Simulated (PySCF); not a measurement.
A GIAO shielding run with PySCF (density fitting, non-relativistic, gas phase) on SMILES CS[Si@@H](N)C[SiH2][SiH2]C#N, C$_{3}$H$_{12}$N$_{2}$SSi$_{3}$:

```
$ OMP_NUM_THREADS=1 python probes_run.py task.json out

{"job": {"kind": "nmr", "xc": "PBE0", "basis": "pcSseg-1"}, "charge": 0, "multiplicity": 1}
C      3.684962     0.979893    -0.161747
S      2.442321     1.489082     1.067386
Si     0.894965     0.028749     0.666713
N     -0.426600     0.138986     1.763767
C      0.177797     0.230626    -1.075575
Si    -1.082771    -1.113318    -1.546102
Si    -2.904208    -1.138430    -0.120731
C     -3.261360     0.617800     0.408628
N     -3.422607     1.714344     0.703683
H      3.901442    -0.077499    -0.045174
H      3.318654     1.186065    -1.162656
H      4.576659     1.566274     0.031909
H      1.509813    -1.282650     0.875628
H     -1.046511     0.929734     1.669855
H     -0.225681     0.006978     2.742234
H      0.987113     0.226146    -1.805706
H     -0.296861     1.209863    -1.154965
H     -1.487411    -0.871298    -2.942534
H     -0.394201    -2.413234    -1.542603
H     -2.785017    -1.867937     1.144170
H     -4.169418    -1.543233    -0.754088
```

Hardware: 1 thread of an Arm Neoverse V1, shared host. The job also computes population analyses, field gradients.

(1) How large is the calculation?

(2) How long does it take, and how much memory does it need?

## Answers

(1) 102 electrons, 241 basis functions and 1337 auxiliary functions.

(2) 96 s of wall time, with 14 SCF cycles and 5 response iterations; peak memory 1.2 GiB. Times on a shared host scatter by some tens of per cent.
